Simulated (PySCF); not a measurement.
# A survey of ²⁹Si NMR shifts

[PySCF 2.14: GIAO PBE0/pcSseg-1 shieldings; geometry: GFN2-xTB; non-relativistic; a single conformation; averaged over atoms made equivalent by symmetry, fast rotation or ring inversion; in vacuum]

Shieldings were converted by a linear fit to measured shifts: ²⁹Si (scatter 8.9 ppm rms, 25.8 ppm with the 6 outliers that the fit left out vs TMS, solution or neat liquid). Occasional misses reach two or three times the rms, and more in compound classes unlike the fitted ones.

Task: Give the ²⁹Si shifts of `C=NC[SiH2][Si@H](O)C#N`, `F[Si@@H](C[SiH3])[SiH2]P`, `O=C(Cl)/C=C/[SiH3]`, `[SiH3]C[SiH2]N([SiH3])[SiH3]`.

Result: 
```csv
compound,environment,δ (ppm)
[CH2:1]=[N:2][CH2:3][SiH2:4][Si@H:5]([OH:6])[C:7]#[N:8],"Si5: silicon bonded to C, O, Si, H",-45.7
[CH2:1]=[N:2][CH2:3][SiH2:4][Si@H:5]([OH:6])[C:7]#[N:8],"Si4: silicon bonded to C, Si, 2 H",-66.5
[F:1][Si@@H:2]([CH2:3][SiH3:4])[SiH2:5][PH2:6],"Si2: silicon bonded to C, F, Si, H",17.7
[F:1][Si@@H:2]([CH2:3][SiH3:4])[SiH2:5][PH2:6],"Si4: silicon bonded to C, 3 H",-69.2
[F:1][Si@@H:2]([CH2:3][SiH3:4])[SiH2:5][PH2:6],"Si5: silicon bonded to P, Si, 2 H",-84.3
O=C(Cl)/C=C/[SiH3],"silicon bonded to C, 3 H",-66.1
[SiH3:1][CH2:2][SiH2:3][N:4]([SiH3:5])[SiH3:6],"Si3: silicon bonded to C, N, 2 H",-28.0
[SiH3:1][CH2:2][SiH2:3][N:4]([SiH3:5])[SiH3:6],"Si5/6: silicon bonded to N, 3 H (×2)",-46.0
[SiH3:1][CH2:2][SiH2:3][N:4]([SiH3:5])[SiH3:6],"Si1: silicon bonded to C, 3 H",-71.6
```

Run times: 4 timed runs behind this (PBE0/pcSseg-1 NMR shielding; inputs of 11 to 19 atoms) needed 21 to 43 s of wall time each, on one thread of Arm Neoverse V2 (where recorded). Some hosts were shared with other jobs.
